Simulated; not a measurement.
`[CH3][GaH]/[N]=C\[SiH3]` → `[SiH3][CH2][Ga]1[CH2][NH]1`  (isomerisation)

Isolated molecules relaxed with PBE0-D4/def2-TZVP; ΔE leaves out vibrations. CBS: MP2 limit from def2 TZ/QZ plus the TZ coupled-cluster correction, frozen cores. Functionals use def2-TZVPP. For Ga outer-core shells are correlated without core-valence functions, which leaves a few kJ/mol of doubt a bond. Scalar relativity is left out up to krypton. Each species was taken in one conformer, which may not be the lowest.

(1) Is it downhill or uphill in electronic energy at CCSD(T)/CBS, and by how much? (Best estimate.)

(2) What do these levels give: ωB97X-V, B2PLYP, r2SCAN, SCS-MP2/def2-TZVPP, SCS-MP2/def2-QZVPP, HF/CBS(def2)? (Best estimate.)

Largest T1 diagnostic among the species: 0.015.

Results:

(1) The program gave: Uphill: ΔE = +67.2 kJ/mol.

(2) The program gave: ωB97X-V 75.3, B2PLYP 82.8, r2SCAN 72.7, SCS-MP2/def2-TZVPP 74.7, SCS-MP2/def2-QZVPP 71.2, HF/CBS(def2) 116.7 kJ/mol.

In def2-TZVPP, CCSD(T) changes the Hartree–Fock value by −40.4 kJ/mol (the triples alone add −2.9 kJ/mol) and MP2 changes it by −53.9 kJ/mol. From PBE to PBE0 (25 % exact exchange), in def2-TZVPP and without D4, ΔE moves by −4.1 kJ/mol.

Wall-clock times of runs on species here (13 atoms): PBE0-D4/def2-TZVPP single point (2 runs), 2.6 to 3.9 s each; PBE0-D4/def2-TZVP relaxation (2 runs), 38 to 70 s each. They ran on one NVIDIA H100 GPU, with 2 threads of AMD EPYC 7R13. The hosts and some GPUs were shared, so the times are rough. The program was a development build.
